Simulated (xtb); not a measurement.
xtb input (GFN2-xTB):

```bash
xtb mol.xyz --gfn 2 --sp --chrg 0 --uhf 2
```
mol.xyz:
```
4

P      1.23783151    -0.01437663    -0.01218428
P     -1.23783151     0.01437663     0.01218428
O      0.01288731     1.10581896     0.00446246
O     -0.01288731    -1.10581896    -0.00446246
```

Output:

```
           -------------------------------------------------
          |                Calculation Setup                |
           -------------------------------------------------

           -------------------------------------------------
          |                 G F N 2 - x T B                 |
           -------------------------------------------------

        Reference                      10.1021/acs.jctc.8b01176
      * Hamiltonian:
        H0-scaling (s, p, d)           1.850000    2.230000    2.230000
        zeta-weighting                 0.500000
      * Dispersion:
        s8                             2.700000
        a1                             0.520000
        a2                             5.000000
        s9                             5.000000
      * Repulsion:
        kExp                           1.500000    1.000000
        rExp                           1.000000
      * Coulomb:
        alpha                          2.000000
        third order                    shell-resolved
        anisotropic                    true
        a3                             3.000000
        a5                             4.000000
        cn-shift                       1.200000
        cn-exp                         4.000000
        max-rad                        5.000000

          ...................................................
          :                      SETUP                      :
          :.................................................:
          :  # basis functions                  28          :
          :  # atomic orbitals                  26          :
          :  # shells                           10          :
          :  # electrons                        22          :
          :  max. iterations                   250          :
          :  Hamiltonian                  GFN2-xTB          :
          :  restarted?                      false          :
          :  GBSA solvation                  false          :
          :  PC potential                    false          :
          :  electronic temp.          300.0000000     K    :
          :  accuracy                    1.0000000          :
          :  -> integral cutoff          0.2500000E+02      :
          :  -> integral neglect         0.1000000E-07      :
          :  -> SCF convergence          0.1000000E-05 Eh   :
          :  -> wf. convergence          0.1000000E-03 e    :
          :  Broyden damping             0.4000000          :
          :  net charge                          0          :
          :  unpaired electrons                  2          :
          ...................................................

 iter      E             dE          RMSdq      gap      omega  full diag
   1    -13.1340792 -0.131341E+02  0.137E+01    1.06       0.0  T
   2    -13.1734660 -0.393868E-01  0.673E+00    1.27       1.0  T
   3    -13.1796573 -0.619131E-02  0.146E+00    1.35       1.0  T
   4    -13.1804515 -0.794201E-03  0.820E-01    1.33       1.0  T
   5    -13.1806738 -0.222282E-03  0.440E-01    1.33       1.0  T
   6    -13.1806805 -0.672964E-05  0.140E-01    1.33       1.0  T
   7    -13.1806967 -0.162159E-04  0.916E-03    1.33       5.5  T
   8    -13.1806965  0.210266E-06  0.153E-02    1.33       3.3  T
   9    -13.1806968 -0.240606E-06  0.758E-04    1.33      65.9  T
  10    -13.1806968 -0.483753E-09  0.142E-04    1.33     352.9  T

   *** convergence criteria satisfied after 10 iterations ***

         #    Occupation            Energy/Eh            Energy/eV
      -------------------------------------------------------------
         1        2.0000           -0.7716297             -20.9971
       ...           ...                  ...                  ...
         6        2.0000           -0.5706379             -15.5278
         7        2.0000           -0.5332579             -14.5107
         8        2.0000           -0.5112241             -13.9111
         9        2.0000           -0.4837616             -13.1638
        10        2.0000           -0.4697166             -12.7816
        11        1.0000           -0.3705710             -10.0837
        12        1.0000           -0.3076891              -8.3726 (HOMO)
        13                         -0.2588411              -7.0434 (LUMO)
        14                         -0.1724885              -4.6937
        15                         -0.1440184              -3.9189
        16                         -0.1153459              -3.1387
        17                          0.0017556               0.0478
       ...                                ...                  ...
        26                          0.8250969              22.4520
      -------------------------------------------------------------
                  HL-Gap            0.0488480 Eh            1.3292 eV
             Fermi-level           -0.3517044 Eh           -9.5704 eV

 transition dipole moment (au) for excitation:          11          12
     X       Y       Z
   2.2335  -0.0259  -0.0220  total (au/Debye):    2.234   5.678
 dE (eV)             :    1.711
 oscillator strength :  0.29581E+00

 SCC (total)                   0 d,  0 h,  0 min,  0.004 sec
 SCC setup                      ...        0 min,  0.000 sec (  1.812%)
 Dispersion                     ...        0 min,  0.000 sec (  0.737%)
 classical contributions        ...        0 min,  0.000 sec (  0.349%)
 integral evaluation            ...        0 min,  0.000 sec ( 12.540%)
 iterations                     ...        0 min,  0.001 sec ( 40.024%)
 molecular gradient             ...        0 min,  0.001 sec ( 19.318%)
 printout                       ...        0 min,  0.001 sec ( 24.937%)

         :::::::::::::::::::::::::::::::::::::::::::::::::::::
         ::                     SUMMARY                     ::
         :::::::::::::::::::::::::::::::::::::::::::::::::::::
         :: total energy             -13.156743117511 Eh    ::
         :: gradient norm              0.069524464924 Eh/a0 ::
         :: HOMO-LUMO gap              1.329222465901 eV    ::
         ::.................................................::
         :: SCC energy               -13.180696753368 Eh    ::
         :: -> isotropic ES            0.045952726391 Eh    ::
         :: -> anisotropic ES         -0.002749392124 Eh    ::
         :: -> anisotropic XC          0.003374060061 Eh    ::
         :: -> dispersion             -0.003025871223 Eh    ::
         :: repulsion energy           0.023953635857 Eh    ::
         :: add. restraining           0.000000000000 Eh    ::
         :: total charge              -0.000000000000 e     ::
         :::::::::::::::::::::::::::::::::::::::::::::::::::::

           -------------------------------------------------
          |                Property Printout                |
           -------------------------------------------------

    * Orbital Energies and Occupations

         #    Occupation            Energy/Eh            Energy/eV
      -------------------------------------------------------------
         1        2.0000           -0.7716297             -20.9971
         2        2.0000           -0.7188136             -19.5599
         3        2.0000           -0.6962401             -18.9457
         4        2.0000           -0.6153041             -16.7433
         5        2.0000           -0.6003552             -16.3365
         6        2.0000           -0.5706379             -15.5278
         7        2.0000           -0.5332579             -14.5107
         8        2.0000           -0.5112241             -13.9111
         9        2.0000           -0.4837616             -13.1638
        10        2.0000           -0.4697166             -12.7816
        11        1.0000           -0.3705710             -10.0837
Note: The following floating-point exceptions are signalling: IEEE_DENORMAL
normal termination of xtb
        12        1.0000           -0.3076891              -8.3726 (HOMO)
        13                         -0.2588411              -7.0434 (LUMO)
        14                         -0.1724885              -4.6937
        15                         -0.1440184              -3.9189
        16                         -0.1153459              -3.1387
        17                          0.0017556               0.0478
        18                          0.0868215               2.3625
        19                          0.0950850               2.5874
        20                          0.1008912               2.7454
        21                          0.1125218               3.0619
        22                          0.2156225               5.8674
        23                          0.4158662              11.3163
       ...                                ...                  ...
        26                          0.8250969              22.4520
      -------------------------------------------------------------
                  HL-Gap            0.0488480 Eh            1.3292 eV
             Fermi-level           -0.3517044 Eh           -9.5704 eV

     #   Z          covCN         q      C6AA      α(0)
     1  15 P        2.547     0.341   149.779    22.257
     2  15 P        2.547     0.341   149.779    22.257
     3   8 O        1.614    -0.341    19.765     6.000
     4   8 O        1.614    -0.341    19.765     6.000

 Mol. C6AA /au·bohr⁶  :       1093.471503
 Mol. C8AA /au·bohr⁸  :      48672.333068
 Mol. α(0) /au        :         56.514191

Wiberg/Mayer (AO) data.
largest (>0.10) Wiberg bond orders for each atom

 ---------------------------------------------------------------------------
     #   Z sym  total        # sym  WBO       # sym  WBO       # sym  WBO
 ---------------------------------------------------------------------------
     1  15 P    2.418 --     4 O    1.159     3 O    1.159     2 P    0.100
     2  15 P    2.418 --     3 O    1.159     4 O    1.159     1 P    0.100
     3   8 O    2.381 --     2 P    1.159     1 P    1.159
     4   8 O    2.381 --     1 P    1.159     2 P    1.159
 ---------------------------------------------------------------------------

Topologies differ in total number of bonds
Writing topology from bond orders to xtbtopo.mol

molecular dipole:
                 x           y           z       tot (Debye)
 q only:       -0.000       0.000       0.000
   full:       -0.000       0.000      -0.000       0.000
molecular quadrupole (traceless):
                xx          xy          yy          xz          yz          zz
 q only:        5.222      -0.117      -4.846      -0.055      -0.017      -0.377
  q+dip:        2.442      -0.081      -4.475      -0.004      -0.026       2.034
   full:        3.165      -0.079      -3.596      -0.027      -0.016       0.431

           -------------------------------------------------
          | TOTAL ENERGY              -13.156743117511 Eh   |
          | GRADIENT NORM               0.069524464924 Eh/α |
          | HOMO-LUMO GAP               1.329222465901 eV   |
           -------------------------------------------------

------------------------------------------------------------------------
------------------------------------------------------------------------
 total:
 SCF:
```
